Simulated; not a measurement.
Someone proposes this structure and relaxes it. TaF5 (intended: bonds Ta1–F2, Ta1–F3, Ta1–F4, Ta1–F5, Ta1–F6), positions of Ta1 and F4 exchanged.

```xyz
6

Ta     0.1220     1.6002     0.8577
F      1.1908    -0.7045     1.1450
F     -1.1908     0.7045    -1.1450
F      0.0000     0.0000     0.0000
F      1.1139    -0.3749    -1.3892
F     -1.2359    -1.2253     0.5315
```
Charge 0, spin multiplicity 3.

The numbers are results of B3LYP (VWN5)/def2-TZVP with def2 ECPs, unrestricted, not measurements.

After 21 energy evaluations the energy has fallen by 1779.5 kJ/mol and the intended bonds are there. Against the start: Newly counted as bonds: Ta1–F5 (3.15 → 1.87 Å), Ta1–F6 (3.15 → 2.18 Å). The end point (Cs): minimum.

Final geometry:
Distances (Å): Ta1–F2 1.875, Ta1–F3 1.875, Ta1–F4 2.011, Ta1–F5 1.873, Ta1–F6 2.176; angles (°): F2–Ta1–F3 149.5, F2–Ta1–F4 99.0, F2–Ta1–F5 92.5, F2–Ta1–F6 85.1, F3–Ta1–F4 99.0, F3–Ta1–F5 92.5, F3–Ta1–F6 85.1, F4–Ta1–F5 134.0, F4–Ta1–F6 55.4, F5–Ta1–F6 170.5.

At the end point <S²> = 2.01. Spin–orbit coupling is left out, which matters for heavy atoms. The multiplicity was held at 3 and other spin states were not computed. TaF5 is a d0 molecule with a closed-shell singlet ground state, so this triplet is an excited state, and its shape, with F4 and F6 drawn close together (F4–Ta1–F6 55.4°), is not the ground state's trigonal bipyramid. Bonds are judged by distance (1.2 times the sum of covalent radii, 1.32 for bridging hydrogen, 1.5 where pieces are held stiffly; atoms across a flat four-ring of two O, N, S or halogen bridges, and doubly bridged s-block atoms, are not joined).
